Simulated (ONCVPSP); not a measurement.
Pseudopotential generation for Tm (Z = 69): ONCV, PBE, scalar-relativistic.

The input file (ONCVPSP 4.0.1):

```
# ATOM AND REFERENCE CONFIGURATION
# atsym  z   nc   nv     iexc    psfile
  Tm 69.00   10    3        4      upf
#
#   n    l    f
    1    0    2.00
    2    0    2.00
    2    1    6.00
    3    0    2.00
    3    1    6.00
    3    2   10.00
    4    0    2.00
    4    1    6.00
    4    2   10.00
    5    0    2.00
    4    3   13.00
    5    1    6.00
    6    0    1.50
#
# PSEUDOPOTENTIAL AND OPTIMIZATION
# lmax
    3
#
#   l,   rc,      ep,       ncon, nbas, qcut
    0    2.55    0.00    3    7    2.30
    1    2.05    0.00    5   10    7.60
    2    2.05    0.20    4    7    4.20
    3    0.70    0.00    5    9   27.30
#
# LOCAL POTENTIAL
# lloc, lpopt,  rc(5),   dvloc0
    4    4    0.70    1.00
#
# VANDERBILT-KLEINMAN-BYLANDER PROJECTORs
# l, nproj, debl
    0    2    3.50
    1    1    1.90
    2    2    1.60
    3    2    4.00
#
# MODEL CORE CHARGE
# icmod, fcfact, rcfact
    3    5.00    1.70
#
# LOG DERIVATIVE ANALYSIS
# epsh1, epsh2, depsh
   -3.00    5.00    0.02
#
# OUTPUT GRID
# rlmax, drl
    6.00    0.01
#
# TEST CONFIGURATIONS
# ncnf
    4
# nvcnf
#   n    l    f
    3
    4    3   13.00
    5    1    6.00
    6    0    2.00
#
    3
    4    3   13.00
    5    1    6.00
    6    0    1.00
#
    3
    4    3   13.00
    5    1    6.00
    6    0    0.00
#
    3
    4    3   14.00
    5    1    6.00
    6    0    0.00
#
```

Command:

```bash
oncvpsp.x < Tm.dat > Tm.out
```

Output (shortened: citation, most of the input echo, consistency checks and plot data are left out):

```
[... start of the log left out ...]
         0.01000     0.27211      253.36
         0.00100     0.02721      295.27
         0.00010     0.00272      345.98

Calculating optimized projector #   2

 for l=   3

    Fraction of norm inside rc  0.039591
    Optimizing pswf for qcut=  27.31 a_B^-1,  ecut= 372.98 Ha
    Residual kinetic energy error=  5.89D-07 Ha

    Energy error per electron        Cutoff
         Ha          eV             Ha
         0.01000     0.27211      215.38
         0.00100     0.02721      267.53
         0.00010     0.00272      308.93
         0.00001     0.00027      340.39

Construct Vanderbilt / Kleinmman-Bylander projectors

B matrix Hermiticity error, ll=   0
   1   2    1.3028E-04

  Orthonormal projector coefficients  1.5644E+01  1.4059E+00

B matrix Hermiticity error, ll=   2
   1   2    5.4336E-05

  Orthonormal projector coefficients  1.0707E+01  1.3354E+00

B matrix Hermiticity error, ll=   3
   1   2   -9.8511E-04

  Orthonormal projector coefficients -6.3602E+01 -1.4642E+01
oncvpsp: lschvkbb ERROR   1   0 100
```

The run stopped because the bound-state solver with the separable projectors failed.

The run took about 2.8 s on one core of a shared server CPU.
